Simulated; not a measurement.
Coupled-cluster run, `C[SiH]1[SiH2]CS1`.

```yaml
crystal:
  periodic: [false, false, false]
  atoms:
    - {symbol: C, position_ang: [-2.076704, 0.114277, -0.756113]}
    - {symbol: Si, position_ang: [-0.388040, -0.687200, -0.710555]}
    - {symbol: Si, position_ang: [0.899193, -0.583075, 1.220116]}
    - {symbol: C, position_ang: [1.725025, 0.905213, 0.376854]}
    - {symbol: S, position_ang: [1.231107, 0.590613, -1.369248]}
    - {symbol: H, position_ang: [-2.825867, -0.553933, -0.321895]}
    - {symbol: H, position_ang: [-2.082980, 1.052621, -0.198594]}
    - {symbol: H, position_ang: [-2.367525, 0.325958, -1.788203]}
    - {symbol: H, position_ang: [-0.439743, -1.956990, -1.486828]}
    - {symbol: H, position_ang: [1.861691, -1.713381, 1.321291]}
    - {symbol: H, position_ang: [0.334869, -0.324743, 2.577137]}
    - {symbol: H, position_ang: [2.813489, 0.926348, 0.444791]}
    - {symbol: H, position_ang: [1.336088, 1.869794, 0.706046]}
basis:
  gaussian: {orbitals: def2-TZVPP}
correlation: {method: ccsd_t}
output: {orbitals: {seedname: orbitals}}
```

```sh
$ dft run in.yaml --threads 4 --pin off --events-out ev --progress --plain --max-ram 10444MiB
```

The program prints (abridged):

```
Functional definition: HF
1707 factors; integrals over basis functions are off by at most 1.2e-3 eV
mean field evaluation 1: about -28728.1910 eV, gradient 3.2e1 eV
mean field evaluation 2: about -28728.5570 eV, gradient 3.2e1 eV
mean field evaluation 4: about -28731.7744 eV, gradient 3.9e0 eV
mean field evaluation 8: about -28731.8409 eV, gradient 2.5e-1 eV
mean field -28731.84125379 eV, -1055.8756909353 hartree, gradient 4.5e-6 eV, S^2 0.000000; 0 other end points of the search recorded, 0 dependent functions left out
17 core orbitals not correlated: weight in the atoms' cores, before any rotation towards them, 1.000 or more for the frozen orbitals, at most 0.000 for the correlated occupied ones
reference -28731.84125379 eV, -1055.8756909353 hartree; 15, 15 occupied and 268, 268 virtual orbitals, 1707 factors
second order -20.84523680 eV of doubles, -0.00000000 eV of singles
cycle   1  -21.95230075 eV  change    -1.1e0 eV  update   1.1e-1
cycle   2  -22.56006103 eV  change   -6.1e-1 eV  update   3.1e-2
cycle   3  -22.65192773 eV  change   -9.2e-2 eV  update   1.3e-2
cycle   4  -22.64504985 eV  change    6.9e-3 eV  update   3.5e-3
cycle   5  -22.64402710 eV  change    1.0e-3 eV  update   1.5e-3
cycle   6  -22.64382606 eV  change    2.0e-4 eV  update   4.5e-4
cycle   7  -22.64370887 eV  change    1.2e-4 eV  update   1.7e-4
cycle   8  -22.64375319 eV  change   -4.4e-5 eV  update   6.4e-5
cycle   9  -22.64376228 eV  change   -9.1e-6 eV  update   2.3e-5
perturbative correction -1.01366843 eV, -0.0372516277 hartree
Total energy: -28755.49868450 eV, -1056.7450854783 hartree
```

Hardware: 4 threads of an Intel Xeon 6975P-C on a shared host. Wall time 3.5 min, peak host memory 3.6 GiB.

MP2 recovers 88.1 % of the CCSD(T) correlation energy and the triples give 4.3 %; T1 = 0.0120.
